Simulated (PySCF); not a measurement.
Isomers of C2H8O2Si2.

All values: PBE0/pcSseg-1 (PySCF) at GFN2-xTB geometries, gas phase, one conformer each.

Question: Rank by HOMO–LUMO gap, lowest first.
A. `[OH:1][SiH:2]([OH:3])[C@@H:4]1[CH2:5][SiH2:6]1` with H–O1–Si2–O3 29°, O1–Si2–O3–H 170°, O1–Si2–C4–C5 169°
B. `[OH:1][SiH:2]([OH:3])[SiH:4]1[CH2:5][CH2:6]1` with H–O1–Si2–O3 178°, O1–Si2–O3–H 40°, O1–Si2–Si4–C5 -156°
C. `[O:1]=[CH:2][SiH2:3][CH2:4][O:5][SiH3:6]` with O1–C2–Si3–C4 0°, C2–Si3–C4–O5 180°, Si3–C4–O5–Si6 180°
D. `[CH2:1]=[CH:2][O:3][Si@H:4]([OH:5])[SiH3:6]` with C1–C2–O3–Si4 4°, C2–O3–Si4–O5 177°, O3–Si4–O5–H 40°

Answer: C (5.54 eV), B (6.53 eV), D (6.79 eV), A (7.16 eV).

All values together:

```json
{"SMILES": "O[SiH](O)[SiH]1CC1", "μ (D)": "1.72", "HOMO (eV)": "-6.81", "LUMO (eV)": "-0.28", "lowest IAO charge (e)": "-0.804 (O)", "highest IAO charge (e)": "+1.118 (Si)", "lowest Hirshfeld charge (e)": "-0.317 (O)", "highest Hirshfeld charge (e)": "+0.388 (Si)"}
{"SMILES": "O[SiH](O)[C@@H]1C[SiH2]1", "μ (D)": "1.38", "HOMO (eV)": "-6.90", "LUMO (eV)": "0.26", "lowest IAO charge (e)": "-0.802 (O)", "highest IAO charge (e)": "+1.345 (Si)", "lowest Hirshfeld charge (e)": "-0.320 (O)", "highest Hirshfeld charge (e)": "+0.448 (Si)"}
{"SMILES": "C=CO[Si@H](O)[SiH3]", "μ (D)": "1.18", "HOMO (eV)": "-7.06", "LUMO (eV)": "-0.27", "lowest IAO charge (e)": "-0.793 (O)", "highest IAO charge (e)": "+1.086 (Si)", "lowest Hirshfeld charge (e)": "-0.312 (O)", "highest Hirshfeld charge (e)": "+0.393 (Si)"}
{"SMILES": "O=C[SiH2]CO[SiH3]", "μ (D)": "1.15", "HOMO (eV)": "-6.98", "LUMO (eV)": "-1.44", "lowest IAO charge (e)": "-0.648 (O)", "highest IAO charge (e)": "+0.879 (Si)", "lowest Hirshfeld charge (e)": "-0.229 (O)", "highest Hirshfeld charge (e)": "+0.383 (Si)"}
```

Conformers: `[OH:1][SiH:2]([OH:3])[SiH:4]1[CH2:5][CH2:6]1` with H–O1–Si2–O3 178°, O1–Si2–O3–H 40°, O1–Si2–Si4–C5 -156°; `[OH:1][SiH:2]([OH:3])[C@@H:4]1[CH2:5][SiH2:6]1` with H–O1–Si2–O3 29°, O1–Si2–O3–H 170°, O1–Si2–C4–C5 169°; `[CH2:1]=[CH:2][O:3][Si@H:4]([OH:5])[SiH3:6]` with C1–C2–O3–Si4 4°, C2–O3–Si4–O5 177°, O3–Si4–O5–H 40°; `[O:1]=[CH:2][SiH2:3][CH2:4][O:5][SiH3:6]` with O1–C2–Si3–C4 0°, C2–Si3–C4–O5 180°, Si3–C4–O5–Si6 180°.

Run times: 4 timed runs behind this (PBE0/pcSseg-1 NMR shielding; inputs of 14 atoms) took 16 to 34 s of wall time each, on one thread of various Arm Neoverse processors. The hosts were shared with other jobs.
